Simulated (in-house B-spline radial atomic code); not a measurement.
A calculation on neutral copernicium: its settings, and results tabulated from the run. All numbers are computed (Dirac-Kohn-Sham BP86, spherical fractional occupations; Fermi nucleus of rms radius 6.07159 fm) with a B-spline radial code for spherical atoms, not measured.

Command:
```bash
python run_scf.py task.json out
```
Settings (nuclear radius in fm, mass in u):
```
Z                112
configuration    [Rn] 5f14 6d10 7s2
hamiltonian      dirac
method           b88,p86
spin_polarised   False
nucleus          fermi
rms_radius       6.07159
atomic_mass      285.17723
speed_of_light   137.035999084
```

Output (hartree, bohr):
```
 radial grid: 76 intervals, B-splines of order 8, outer radius 50 bohr

 iter        energy (Eh)    residual
    1      -47352.221699    3.71e+00
    2      -47356.801508    4.72e-01
    3      -47359.561862    1.26e-01
    4      -47359.945720    6.15e-02
    5      -47359.914179    3.23e-02
    6      -47359.949481    2.10e-02
    7      -47359.974299    2.85e-03
    8      -47359.974735    4.62e-04
    9      -47359.974744    1.63e-05
   10      -47359.974744    2.38e-06
   11      -47359.974744    2.68e-07

 total energy                    -47359.97474
 kinetic                           67583.1481
 electron-nucleus                -131142.8739
 Hartree                           16907.0302
 exchange-correlation               -707.2792

 first-order corrections (not in the total)
   Gaunt                            88.8539
   retardation                      -8.9873
   frequency dependence             -2.5275
   Uehling                         -31.0871
   Wichmann-Kroll                    1.9623
   recoil                            0.0438

 orbital      occ     eigenvalue          <r>       <r^2>       <1/r>       r_max    small
 1s1/2      2.000     -7032.0281   0.00982558 0.000141043      185.85    0.005279  2.06e-01
 2s1/2      2.000     -1428.3003    0.0402735  0.00200101      49.812     0.03464  5.08e-02
 2p1/2      2.000     -1393.0880    0.0312095   0.0012848     50.5788     0.02255  5.16e-02
 2p3/2      4.000      -994.5897    0.0446062  0.00243265     28.7539     0.03457  3.89e-02
 3s1/2      2.000      -382.2928     0.106774   0.0132385     17.4379     0.09978  1.79e-02
 3p1/2      2.000      -364.6524    0.0986105   0.0115321     17.5244     0.09064  1.80e-02
 3p3/2      4.000      -268.3733     0.122474   0.0175016     11.7176      0.1139  1.42e-02
 3d3/2      4.000      -240.2875     0.104369   0.0128045     11.6171      0.0861  1.41e-02
 3d5/2      6.000      -223.8338     0.110852   0.0143165     10.7554     0.09178  1.33e-02
 4s1/2      2.000      -108.8953     0.229224   0.0595778     7.40945      0.2211  6.96e-03
 4p1/2      2.000      -100.1869     0.224539   0.0576876     7.34747      0.2152  6.89e-03
 4p3/2      4.000       -72.7847     0.268106   0.0817425     5.37602      0.2578  5.44e-03
 4d3/2      4.000       -59.1382     0.259487   0.0775871     5.20787      0.2438  5.21e-03
 4d5/2      6.000       -54.7116     0.271047   0.0844222     4.89995      0.2547  4.91e-03
 5s1/2      2.000       -28.0322     0.453878      0.2307     3.41872      0.4406  2.63e-03
 5p1/2      2.000       -24.1292     0.460939    0.239016     3.32109      0.4444  2.53e-03
 5p3/2      4.000       -16.2995     0.546608    0.335414     2.55666      0.5245  1.94e-03
 4f5/2      6.000       -36.8058      0.25033   0.0723196     4.68645      0.2082  4.55e-03
 4f7/2      8.000       -35.5046     0.255725   0.0753172     4.57174      0.2128  4.43e-03
 5d3/2      4.000       -10.5895     0.578285     0.37899     2.35311      0.5421  1.69e-03
 5d5/2      6.000        -9.4812     0.603958    0.413164     2.22582      0.5646  1.57e-03
 6s1/2      2.000        -4.9460     0.930659    0.965253      1.5143      0.8749  7.77e-04
 6p1/2      2.000        -3.5445      0.99377     1.10549     1.40219      0.9183  6.81e-04
 6p3/2      4.000        -1.9335      1.23186     1.70272     1.06821       1.114  4.49e-04
 5f5/2      6.000        -2.7645     0.703065    0.575096     1.85092      0.6081  1.14e-03
 5f7/2      8.000        -2.5324     0.720109    0.603667     1.80224      0.6206  1.09e-03
 6d3/2      4.000        -0.3777      1.66619     3.24141    0.784796       1.346  2.45e-04
 6d5/2      6.000        -0.2610      1.82592     3.93522    0.715349       1.435  2.05e-04
 7s1/2      2.000        -0.3480      2.45872     6.86742    0.522889       2.078  1.06e-04
```

Run time, properties included: 5.4 s on 1 thread of Arm Neoverse N1 (shared host).

For the Dirac Hamiltonian the kinetic term is c α·p + (β - 1)c².
